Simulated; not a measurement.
Polarisabilities and homonuclear dispersion coefficients (atomic units). Level of theory: scalar-relativistic Kohn-Sham, LDA (Slater exchange, Perdew-Wang correlation), spin-polarised, spherical densities, finite nucleus; open shells are filled with parallel spins first (spin-orbit coupling, left out, can overturn this in heavy ions); Fermi nuclear charge, rms radius of each element as measured or else 0.836 A^(1/3) + 0.57 fm (a radial shooting solver on a logarithmic mesh with Libxc functionals). Response by self-consistent Sternheimer equations with the Hartree and adiabatic LDA kernel, the relativistic mass of each level held fixed and spin-orbit coupling left out. For heavy and open-shell atoms this level of theory can miss by tens of per cent. "Uncoupled" leaves out the induced potential. Quadrupole and octupole values are given only where no p, d or f shell is open.

species  configuration  alpha1 (bohr^3)  alpha1, uncoupled  alpha2 (bohr^5)  alpha3 (bohr^7)     C6      C8  recommended alpha1
Ra            [Rn] 7s2            218.4              377.9             6990           188400   4159  619100           246 +/- 4
Pr+       [Xe] 4f3 6s1            91.10              654.3                -                -  829.1       -                   -
Lr+      [Rn] 5f14 7s2            45.87              79.48            640.3             6281  466.9   26790                   -
Rb            [Kr] 5s1            280.2              327.2             7211           232500   3894  562600       319.8 +/- 0.3
F         [He] 2s2 2p5            4.212              4.898                -                -  11.37       -       3.74 +/- 0.08
Db3+     [Rn] 5f14 6d2            10.30              16.28                -                -  66.38       -                   -
Fm3+         [Rn] 5f11            6.892              15.17                -                -  48.50       -                   -
S         [Ne] 3s2 3p4            21.26              31.88                -                -  146.7       -        19.4 +/- 0.1
Sn3+     [Kr] 4d10 5s1            8.583              13.32            21.84            124.5  35.00   535.7                   -

Recommended values: Schwerdtfeger and Nagle, table of static dipole polarisabilities (2023 update), measured or computed.

Time and hardware: 9 timed runs behind this took 0.26 to 2 s of wall time each (median 1.4 s), on one thread (processor not recorded).
